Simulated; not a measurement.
Reactions of C3H9FSi, SMILES `C[Si](C)(C)F`.

Gas-phase electronic energies from the program, PBE0-D4/def2-TZVP geometries. CBS: MP2 limit from def2 TZ/QZ plus the TZ coupled-cluster correction, frozen cores. This one scheme is used for every species, atoms too. DFT in def2-TZVPP. No spin–orbit coupling; open shells (•) take unrestricted orbitals. Spin–orbit coupling would lower the free atoms: a little for C, F, Si. Bonds to Br, Se are less sure, by a few kJ/mol each and by 10 to 20 or more in all where they break to atoms, as the def2 sets lack core-valence functions. Scalar relativity is left out up to krypton. One conformer a species, not always the lowest.

```tsv
reaction	ωB97X-V (kJ/mol)	PBE-D4 (kJ/mol)	CCSD(T)/CBS(def2) (kJ/mol)
`C[Si](C)(C)F` + HCl → `C[Si](C)(C)Cl` + H–F	39	31	34
`C[Si](C)(C)F` → `CC` + `C[Si]F`	264	250	257
`C[Si](C)(C)F` + CH₄ → `C[Si](C)(C)C` + H–F	162	150	155
`C[Si](C)(C)F` + H–F → `C[Si](C)(F)F` + CH₄	-164	-153	-160
`C[Si](C)(C)F` + `OBF` → `C[Si](C)(C)OBF` + H–F	47	47	41
`C[Si](C)(C)F` + H₂Se → `C[Si](C)(F)[SeH]` + CH₄	-64	-69	-68
`C[Si](C)(C)F` + HBr → `C[Si](C)(F)Br` + CH₄	-108	-108	-111
`C[Si](C)(C)F` + H₂O → `C[Si](C)(C)O` + H–F	53	51	51
`C[Si](C)(C)F` + H₂S → `C[Si](C)(F)S` + CH₄	-63	-67	-64
`C[Si](C)(C)F` → 3 C• + F• + 9 H• + Si•	5452	5491	5449
```

Largest T1 diagnostic: 0.014, for `C[Si]F`.

Wall-clock times of runs on species here: PBE0-D4/def2-TZVP vibrational analysis (16 runs), 0.8 s to 4.7 min each. They ran on 2 to 4 threads of various AMD EPYC and Arm Neoverse processors (where recorded), plus one NVIDIA H100 GPU for 2 of the runs. Some shared hosts and GPUs; development build.
